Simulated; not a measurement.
`[CH3][Al]1[BH][SiH2]1` + `BO` → `B[O][Al]1[BH][SiH2]1` + CH₄ at 700 K and 1 bar (ligand exchange at the Al–C bond).

Calculated with an electronic-structure code (gas phase, PBE0-D4/def2-TZVP geometries, no zero-point term in ΔE). CCSD(T)/CBS adds triple-zeta CCSD(T) − MP2 to the extrapolated MP2 energy (def2 sets, frozen cores). This one scheme is used for every species. Each species was taken in one conformer, which may not be the lowest. Close contacts that the SMILES don't draw, and that count in the energies: H···Al 1.92 Å in `[CH3][Al]1[BH][SiH2]1`; H···Al 1.94 Å in `B[O][Al]1[BH][SiH2]1`.

| species | CCSD(T)/CBS energy (Eh) | H − E (kJ/mol) | S (J/(mol·K)) |
| --- | --- | --- | --- |
| `[CH3][Al]1[BH][SiH2]1` | -597.49056 | 246.6 | 462.9 |
| `BO` | -101.80414 | 126.4 | 277.4 |
| `B[O][Al]1[BH][SiH2]1` | -658.87980 | 226.6 | 509.1 |
| CH₄ | -40.46206 | 145.9 | 224.0 |

H − E and S are ideal-gas, rigid-rotor, harmonic terms from PBE0-D4/def2-TZVP, for one conformer and one mirror image of each species. 1 Eh = 2625.50 kJ/mol, R = 8.31446 J/(mol·K).

Question: By hand: ΔE, ΔH, ΔS and ΔG.

Answer: ΔE = (-658.87980) + (-40.46206) − (-597.49056) − (-101.80414) = -0.04716 Eh = -123.8 kJ/mol. Δ(H − E) = 226.6 + 145.9 − 246.6 − 126.4 = -0.5, so ΔH = -124.3 kJ/mol. ΔS = 509.1 + 224.0 − 462.9 − 277.4 = -7.2 J/(mol·K). ΔG = -124.3 − 700 × (-7.2)/1000 = -119.3 kJ/mol.

Question: By hand: the equilibrium constant, and the temperature at which ΔG would vanish if ΔH and ΔS stayed fixed.

Answer: log₁₀ K = −ΔG/(RT ln 10) = 8.9. ΔG = 0 at ΔH/ΔS = 17264 K, far beyond where these terms or the molecules hold.

The number of gas molecules stays the same, so ΔS is small and ΔH decides. A doubt of 5 kJ/mol in ΔE shifts log₁₀ K by 0.4 here. Other conformers and mirror images would add mixing entropy, several J/(mol·K) or more a flexible species. Modes under 60 cm⁻¹, often nearly free rotors, make the harmonic entropy too high. These are equilibria of isolated gas molecules and say nothing of rates. Largest T1 diagnostic: 0.015 (customary marks: 0.02 for closed shells, 0.045 for open ones).

Wall-clock times of runs on species here (5 to 10 atoms): PBE0-D4/def2-TZVP relaxation (4 runs), 0.85 s to 3.7 min each; PBE0-D4/def2-TZVP vibrational analysis (4 runs), 1.7 s to 4 min each. They ran on 2 threads of Arm Neoverse V1 (where recorded). Some hosts were shared, so the times are rough. The program was a development build.
